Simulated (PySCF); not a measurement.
## Two-component Hartree-Fock for Mt¹⁰⁴⁺ (meitnerium, charge +104)

Start: [He] 2s2 2p1; 2p3/2 filled at m_j = +3/2. Calculated with PySCF 2.14 in an uncontracted even-tempered set (15 s from 120 bohr⁻², ratio 2.4; 14 p from 160 bohr⁻², ratio 2.4; 5 d from 510 bohr⁻², ratio 2.6; 4 f from 770 bohr⁻², ratio 2.6): generalised Hartree-Fock with the X2C-1e Hamiltonian and a Gaussian nucleus; one run each with spin-orbit coupling (SO) screened by Boettger's factors, then bare. This is a chosen level, not necessarily the ground level.

| spinor shell | electrons | ε, screened SO (eV) | ε, bare SO (eV) | weight of nominal j (bare SO) | rms radius, bare SO (bohr) |
| --- | --- | --- | --- | --- | --- |
| 1s1/2 | 2 | -194619.9 | -194620.8 | 1.000 | 0.0114 |
| 2s1/2 | 2 | -49890.2 | -49890.5 | 1.000 | 0.0453 |
| 2p3/2 | 1 | -39564.6 | -39528.3 | 1.000 | 0.0480 |

```tsv
quantity	screened SO	bare SO
E (hartree)	-19780.18848	-19778.85365
M_J	3/2	3/2
⟨J²⟩	3.750	3.750
⟨L²⟩	2.000	2.000
⟨S²⟩	0.750	0.750
```

Each row is a mean over spinors that exchange with the open shell spreads, by up to 112.19 eV (2s1/2).

Breit and QED terms are absent; they matter most for the inner s and p1/2 levels.

Densities and radii are taken from the X2C orbitals without a picture-change correction, which distorts them close to the nucleus.
